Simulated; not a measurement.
Reactions of `[CH3][V]([NH2])(=[O])[F]`.

Gas-phase electronic energies from the program, PBE0-D4/def2-TZVP geometries. CCSD(T)/CBS is the MP2 limit (def2-TZVPP, def2-QZVPP) plus CCSD(T) − MP2 in def2-TZVPP, frozen cores. Functionals use def2-TZVPP. B3LYP here is the variant with VWN-RPA as its local correlation; programs differ in this. def2 core potentials past Kr. For Sn, V outer-core shells are correlated without core-valence functions, which leaves a few kJ/mol of doubt a bond. Scalar relativity is left out up to krypton. Each species was taken in one conformer, which may not be the lowest. Close contacts that the SMILES don't draw, and that count in the energies: Cl···Al 2.53 Å in `[AlH2][SiH2][SiH2]Cl`.

```json
{"reaction": "`[CH3][V]([NH2])(=[O])[F]` + `CC(O)(F)F` → `[CH3][V]([CH3])(=[O])[F]` + `NC(O)(F)F`", "CCSD(T)/CBS(def2) (eV)": "?"}
{"reaction": "`[CH3][V]([NH2])(=[O])[F]` + `C[S][Al]([F])[Cl]` → `[CH3][V](=[O])([F])[Cl]` + `C[S][Al]([NH2])[F]`", "CCSD(T)/CBS(def2) (eV)": "0.22"}
{"reaction": "`[CH3][V]([NH2])(=[O])[F]` + `[AlH2][SiH2][SiH2]Cl` → `[NH2][V](=[O])([F])[Cl]` + `C[SiH2][SiH2][AlH2]`", "CCSD(T)/CBS(def2) (eV)": "-0.21"}
{"reaction": "`[CH3][V]([NH2])(=[O])[F]` + `C[O][SnH2][SH]` → `C[O][V]([CH3])([NH2])=[O]` + `[F][SnH2][SH]`", "CCSD(T)/CBS(def2) (eV)": "-0.09"}
{"reaction": "`[CH3][V]([NH2])(=[O])[F]` + `CBBO` → `[CH3][V](=[O])([OH])[F]` + `CBBN`", "CCSD(T)/CBS(def2) (eV)": "-0.25"}
```

Question: Fill in the missing values. (Best estimate.)

Answer: The calculation gave: `[CH3][V]([NH2])(=[O])[F]` + `CC(O)(F)F` → `[CH3][V]([CH3])(=[O])[F]` + `NC(O)(F)F`: +1.27 eV.

Largest T1 diagnostic: 0.032, for `[NH2][V](=[O])([F])[Cl]`, so its coupled-cluster energy is less sure.

Wall times of runs on species here (6 to 14 atoms): CCSD(T)/def2-QZVPP single point, 3.9 s on one NVIDIA H100 GPU, with 2 threads; PBE0-D4/def2-TZVP vibrational analysis (13 runs), 50 s to 5.3 min each on 2 to 4 threads, plus one NVIDIA H100 GPU for one of the runs. They ran on various AMD EPYC and Arm Neoverse processors (where recorded). Some hosts and some GPUs were shared, so the times are rough. The program was a development build.
